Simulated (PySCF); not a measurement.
# Dipole moment and polarisability of `C[O][GeH2][SiH2][SiH3]`

Compound: CH10GeOSi2.
Cartesian coordinates in Å at the GFN2-xTB level; atoms count from 1:
```
atom  x, y, z in Å
C1    -1.8438    0.2234   -1.2322
O2    -2.0391   -0.1550    0.1026
Ge3   -0.9019   -1.1257    1.0747
Si4    1.1816   -0.0344    1.2906
Si5    2.0024    0.8334   -0.7020
H6    -1.7510   -0.6466   -1.8894
H7    -2.7172    0.8021   -1.5395
H8    -0.9492    0.8447   -1.3553
H9    -1.8307   -1.2993    2.2537
H10   -0.8697   -2.5068    0.4029
H11    2.0934   -1.0307    1.8676
H12    1.0309    0.9903    2.3340
H13    1.4094    2.1330   -1.0374
H14    3.4526    1.0328   -0.6583
H15    1.7280   -0.0532   -1.8404
```

Level: wB97X-D/def2-SVPD (PySCF), static field, nuclei fixed, core orbitals frozen in the response. The polarisability tensor in these axes (au):

```
x   116.24  12.33  -3.25
y    12.33  98.47  -9.32
z    -3.25  -9.32 107.25
```

**Question.** Give the principal values, the mean and the anisotropy Δα = √{½[(α1 − α2)² + (α2 − α3)² + (α1 − α3)²]}.

**Answer.** Principal values 89.32, 107.07 and 125.57 au; mean 107.32 au = 15.90 Å³ = 17.69 × 10⁻⁴⁰ C²·m²/J; Δα = 31.39 au (29 % of the mean).

**Question.** What is the dipole moment, and where does it point?

**Answer.** (1.62, -0.05, -0.31) D, 1.66 D in size, pointing from the negative to the positive side. Measured along this direction, the outermost atoms are H7 at the negative end and H14 at the positive end.

**Question.** Traceless (Buckingham) quadrupole moment about the centre of nuclear charge: eigenvalues?

**Answer.** -5.36, 0.60, 4.76 D·Å. The values depend on the origin, since the dipole doesn't vanish. The electronic extent ⟨r²⟩ about the same centre is 1359 bohr², a root-mean-square distance of 2.13 Å for the 84 electrons.

**Question.** Orientational against electronic polarisability at 400 K (dilute gas, rigid molecules)?

**Answer.** In Gaussian units μ²/3kT = 16.53 Å³ against 15.90 Å³, a ratio of 1.04; the Debye molar polarisation (4π/3)N_A(α + μ²/3kT) is 81.8 cm³/mol, leaving out the vibrational part.

**Question.** Estimate the molar refractivity from the static electronic polarisability.

**Answer.** Lorentz–Lorenz: R = (4π/3)N_A α = 2.5225 cm³/(mol·Å³) × 15.90 Å³ = 40.1 cm³/mol, in the limit of long wavelengths.

**Question.** Refractivity n − 1 of an ideal gas of it at 400 K and 1 atm, from the electronic α?

**Answer.** N = p/kT = 1.8347 × 10¹⁹ cm⁻³, so n − 1 = 2π × N × 15.90 × 10⁻²⁴ cm³ = 1833 × 10⁻⁶ at long wavelengths, for an ideal gas.

**Question.** What depolarisation ratio follows for Rayleigh scattering of linearly polarised light, taking the static tensor?

**Answer.** ρ = 3Δα²/(45ᾱ² + 4Δα²) = 2956.6/(518271 + 3942.1) = 0.00566.

One conformer (not necessarily the lowest) at the GFN2-xTB geometry, without solvent, vibrations or thermal averaging. The calculation is non-relativistic, for germanium too.

Timing: the TDDFT wB97X-D/def2-SVPD run behind this (15 atoms in its input) took 40 s on one thread (processor not recorded).
